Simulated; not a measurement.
`[CH3][AlH][SiH2]CF`. The species carries charge 0 and has multiplicity 1.

| atom | x (Å) | y (Å) | z (Å) |
| --- | --- | --- | --- |
| C1 | 1.3220 | 0.7428 | 1.7667 |
| Al2 | 1.1301 | 0.0812 | -0.0617 |
| Si3 | -0.6863 | -1.4827 | -0.6281 |
| C4 | -1.4764 | 0.1854 | -1.1873 |
| F5 | -0.4357 | 1.1765 | -0.8359 |
| H6 | 1.6829 | 1.7760 | 1.7808 |
| H7 | 0.3865 | 0.7041 | 2.3310 |
| H8 | 2.0557 | 0.1418 | 2.3149 |
| H9 | 2.2661 | 0.3026 | -1.1534 |
| H10 | -0.6715 | -2.3893 | -1.8105 |
| H11 | -1.5969 | -2.0887 | 0.3850 |
| H12 | -1.6203 | 0.3239 | -2.2578 |
| H13 | -2.3561 | 0.5264 | -0.6436 |

Task: List the harmonic frequencies (cm⁻¹, unscaled) at PBE0-D4/def2-TZVP. (An estimate is asked.)

Result: Computed: 64, 83, 117, 150, 215, 329, 397, 421, 498, 511, 570, 638, 648, 658, 704, 753, 814, 820, 945, 1201, 1217, 1269, 1441, 1443, 1450, 1898, 2198, 2207, 3033, 3106, 3109, 3123, 3180.

Task: Is this a minimum?

Result: Yes, all 33 modes are real.

Task: Give the ideal-gas thermochemistry at 298.15 K and 1 bar (rigid rotor, harmonic oscillator; point group C1, symmetry number 1).

Result: Zero-point energy 234.5 kJ/mol; H(298) − E = 260.0 kJ/mol; entropy 379.1 J/(mol·K), of which translation 167.0, rotation 114.8, vibration 97.2; G(298) − E = 147.0 kJ/mol. Modes under 100 cm⁻¹ are hindered rotations or soft bends, so the harmonic entropy is rough.

Task: And at 400, 500, 600, 800 and 1000 K?

Result: 
```
T (K)  H − E (kJ/mol)  S (J/mol/K)  G − E (kJ/mol)
  400           275.3        422.9           106.1
  500           292.6        461.4            61.9
  600           311.7        496.2            14.0
  800           354.1        557.0           -91.5
 1000           400.8        609.1          -208.3
```

Wall-clock times of runs on this molecule (13 atoms): PBE0-D4/def2-TZVP relaxation, 56 s; PBE0-D4/def2-TZVP vibrational analysis, 3.6 min. They ran on 4 threads (processor not recorded). The program was a development build.
